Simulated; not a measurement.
Reaction (substitution at a C–Si bond): `[SiH3]CC=S` + `C[SeH]` → `C[Se]CC=S` + SiH₄

Computed with an electronic-structure code on PBE0-D4/def2-TZVP structures; ΔE is electronic, products minus reactants. CCSD(T)/CBS adds triple-zeta CCSD(T) − MP2 to the extrapolated MP2 energy (def2 sets, frozen cores). This one scheme is used for every species. DFT in def2-TZVPP. B3LYP here is the variant with VWN-RPA as its local correlation; programs differ in this. For Se outer-core shells are correlated without core-valence functions, which leaves a few kJ/mol of doubt a bond. Scalar relativity is left out up to krypton. One conformer a species, not always the lowest.

`[SiH3]CC=S`:

Z-matrix (Å, degrees):
```
Si
C 1 1.901
H 1 1.482 2 109.2
H 1 1.486 2 108.7 3 -120.4
H 1 1.486 2 109.5 3 120.2
C 2 1.471 1 109.3 3 -64.8
H 2 1.095 1 106.6 3 174.6
H 2 1.092 1 107.4 3 56.5
S 6 1.614 2 126.3 1 96.4
H 6 1.094 2 114.7 1 -80.9
```

`C[SeH]`:

```xyz
6

C    -0.442   -0.290    0.138
Se    1.226    0.659    0.479
H    -1.189    0.385   -0.272
H    -0.780   -0.659    1.105
H    -0.272   -1.133   -0.529
H     1.457    1.037   -0.920
```

`C[Se]CC=S`:

Z-matrix (Å, degrees):
```
C
Se 1 1.936
H 1 1.088 2 110.4
H 1 1.090 2 110.1 3 122.2
H 1 1.090 2 106.1 3 -119.1
C 2 1.968 1 97.9 3 -67.5
C 6 1.472 2 105.0 1 -71.4
H 6 1.088 2 109.6 1 50.7
H 6 1.092 2 104.4 1 169.8
S 7 1.616 6 125.2 2 103.9
H 7 1.092 6 114.6 2 -72.9
```

SiH₄:

Z-matrix (Å, degrees):
```
Si
H 1 1.485
H 1 1.485 2 109.5
H 1 1.485 2 109.5 3 -120.0
H 1 1.485 2 109.5 3 120.0
```

CCSD(T)/CBS gives +0.26 eV.

Q: Another level gave +0.41 eV. Which?
A. HF/def2-TZVPP
B. ωB97M-V/def2-TZVPP
C. B3LYP-D4/def2-TZVPP
D. MP2/def2-TZVPP

A: A. HF/def2-TZVPP 0.41, ωB97M-V 0.32, B3LYP-D4 0.25, MP2/def2-TZVPP 0.21 eV.

Largest T1 diagnostic among the species: 0.016.

In def2-TZVPP, CCSD(T) changes the Hartree–Fock value by −0.15 eV (the triples alone add −0.04 eV) and MP2 changes it by −0.20 eV. From PBE to PBE0 (25 % exact exchange), in def2-TZVPP and without D4, ΔE moves by +0.05 eV.

CCSD(T)/CBS has its own doubt, a few kJ/mol and more with outer-core shells, so smaller differences from it don't rank the levels.

Wall-clock times of runs on species here (5 to 11 atoms): PBE0-D4/def2-TZVPP single point (4 runs), 0.45 to 4.8 s each on 2 to 4 threads; B3LYP-D4/def2-TZVPP single point (4 runs), 0.65 to 8 s each on 2 to 4 threads; B97M-V/def2-TZVPP single point (3 runs), 2 to 15 s each on 2 threads; PBE0-D4/def2-TZVP relaxation (4 runs), 2 to 56 s each on 2 to 4 threads; PBE0-D4/def2-TZVP vibrational analysis (3 runs), 9 s to 3.3 min each on 2 threads; CCSD(T)/def2-TZVPP single point (4 runs), 1 s to 5.9 min each on 2 to 4 threads. The processor was Arm Neoverse V1 (where recorded). Some hosts were shared, and the program was a development build.
